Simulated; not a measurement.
Reactions of C2H8S2Si (`CS[SiH](C)S`).

Computed with an electronic-structure code on PBE0-D4/def2-TZVP structures; ΔE is electronic, products minus reactants. CBS: MP2 limit from def2 TZ/QZ plus the TZ coupled-cluster correction, frozen cores. This one scheme is used for every species. Each species was taken in one conformer, which may not be the lowest.

```csv
reaction,CCSD/CBS(def2) (kcal/mol),CCSD(T)/CBS(def2) (kcal/mol)
`CS[SiH](C)S` → `CCSS[SiH3]`,32.4,32.0
`CS[SiH](C)S` + H–F → `CS[SiH](F)S` + CH₄,-33.0,-32.3
`CS[SiH](C)S` + NH₃ → `C[SiH](N)S` + CH₃SH,2.4,3.5
`CS[SiH](C)S` + `N[SiH3]` → `C[SiH](S)N[SiH3]` + CH₃SH,-1.2,-0.6
```

Largest T1 diagnostic: 0.011, for `CCSS[SiH3]`.

Wall-clock times of runs on species here: PBE0-D4/def2-TZVP relaxation (10 runs), 0.76 to 96 s each. They ran on 2 to 4 threads of various AMD EPYC, Arm Neoverse and Intel Xeon processors (where recorded), plus one NVIDIA H100 GPU for one of the runs. Some shared hosts and GPUs; development build.
